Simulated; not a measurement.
Reaction (substitution at a C–Ga bond): `O=[CH][GaH][F]` + CH₃NH₂ → `CNC=O` + `[F][GaH2]`

Calculated with an electronic-structure code (gas phase, PBE0-D4/def2-TZVP geometries, no zero-point term in ΔE). CBS: MP2 limit from def2 TZ/QZ plus the TZ coupled-cluster correction, frozen cores. DFT in def2-TZVPP. For Ga outer-core shells are correlated without core-valence functions, which leaves a few kJ/mol of doubt a bond. Scalar relativity is left out up to krypton. Each species was taken in one conformer, which may not be the lowest.

```json
{"level": "PBE-D4", "ΔE (kcal/mol)": "-22.6"}
{"level": "r2SCAN-D4", "ΔE (kcal/mol)": "-24.2"}
{"level": "revPBE", "ΔE (kcal/mol)": "-20.4"}
{"level": "BLYP", "ΔE (kcal/mol)": "-20.1"}
{"level": "BHLYP", "ΔE (kcal/mol)": "-22.6"}
{"level": "CAM-B3LYP", "ΔE (kcal/mol)": "-23.1"}
{"level": "LC-ωPBE", "ΔE (kcal/mol)": "-23.3"}
{"level": "MP2/def2-QZVPP", "ΔE (kcal/mol)": "-21.5"}
```

(1) What does CCSD(T)/CBS give? (Best estimate.)

Largest T1 diagnostic among the species: 0.016.

## Answers

(1) Computed: -19.8 kcal/mol. The listed levels differ from it by -2.8, -4.4, -0.6, -0.3, -2.8, -3.3, -3.5, -1.7 kcal/mol.

At CCSD(T), def2-SVP lies −4.1 kcal/mol from the extrapolated value and def2-TZVPP −0.1 kcal/mol. From BLYP to BHLYP (50 % exact exchange), in def2-TZVPP and without D4, ΔE moves by −2.6 kcal/mol.

CCSD(T)/CBS has its own doubt, a few kJ/mol and more with outer-core shells, so smaller differences from it don't rank the levels.

Wall times of runs on species here (4 to 9 atoms): PBE-D4/def2-TZVPP single point (4 runs), 1.1 to 2.5 s each; CCSD(T)/def2-SVP single point (4 runs), 0.6 to 4.5 s each; PBE0-D4/def2-TZVP relaxation (4 runs), 4.4 to 29 s each; PBE0-D4/def2-TZVP vibrational analysis (4 runs), 25 to 94 s each. They ran on 2 threads of Arm Neoverse V1 (where recorded). Some hosts were shared, so the times are rough. The program was a development build.
